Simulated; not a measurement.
Results of a calculation; reference values are marked as such.
O2+, configuration [He] 2s2 2p(up 1.5, down 0.5) (fractional occupations, a model configuration).

Code: a radial shooting solver on a logarithmic mesh with Libxc functionals. Model: scalar-relativistic Kohn-Sham, BLYP, spin-polarised, spherical densities, point nucleus.

Energy parts (eV):
total: -1993.607
kinetic: 1992.431
electron-nucleus: -4513.899
Hartree: 728.951
exchange-correlation: -201.089

Orbitals (lengths in bohr, moments of r in powers of bohr; <r^-3> diverges for s and p1/2):
orbital  occ.  eigenvalue (eV)  <r^-3>    <r^2>     <r^4>     <r>
1s up       1        -558.8058       -  0.05377  0.007571  0.1995
1s down     1        -557.9469       -  0.05359  0.007512  0.1992
2s up       1         -59.2481       -    1.248     2.829   1.024
2s down     1         -56.9188       -    1.282     3.009   1.037
2p up     1.5         -44.3301   7.378    1.230     3.240  0.9926
2p down   0.5         -41.9493   7.173    1.288     3.595   1.013

The highest occupied level is 2p down at -41.949 eV. The density falls to 0.001 e/bohr^3 at r = 2.58 bohr. Spin moment in Bohr magnetons: 1. Summed over all electrons, <r^2> = 5.126 bohr^2, which gives a Langevin (diamagnetic) susceptibility term of -4.06 x 10^-6 cm^3/mol.

Timing: the calculation behind this needed 0.11 s of wall time on one thread (processor not recorded).
